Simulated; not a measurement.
At V, 81 electrons, occupied as [Hg] 6p1. All-electron calculation, scalar-relativistic Kohn-Sham, PBE, spin-polarised, spherical densities, finite nucleus; open shells are filled with parallel spins first (spin-orbit coupling, left out, can overturn this in heavy ions); Fermi nuclear charge, rms radius 5.5391 fm. Program: a radial shooting solver on a logarithmic mesh with Libxc functionals.

Unscreened Slater integrals over Kohn-Sham orbitals (cm^-1). They are taken over the spin-up orbitals.

integral    value
F0(6p,6p)   90843
F2(6p,6p)   50254
F0(6p,6s)   98185
G1(6p,6s)   62522
F0(6p,5d)  109770
F2(6p,5d)   37760
G1(6p,5d)   13396
G3(6p,5d)   12138
F0(6p,5p)  112920
F2(6p,5p)   30786
G0(6p,5p)  5493.4
G2(6p,5p)  7549.2
F0(6s,6s)  108800
F0(6s,5d)  127380
G2(6s,5d)   25395
F0(6s,5p)  132180
G1(6s,5p)   11276
F0(5d,5d)  178090
F2(5d,5d)   94125
F4(5d,5d)   63456
F0(5d,5p)  195510
F2(5d,5p)  100650
G1(5d,5p)  123950
G3(5d,5p)   77639
F0(5p,5p)  220560
F2(5p,5p)  119180

Derived for the open shells (J is the average intra-shell exchange parameter used in DFT+U). 6p: J = F2/5 = 10050 cm^-1.

Run time: the run behind this took 0.29 s on one thread (processor not recorded).
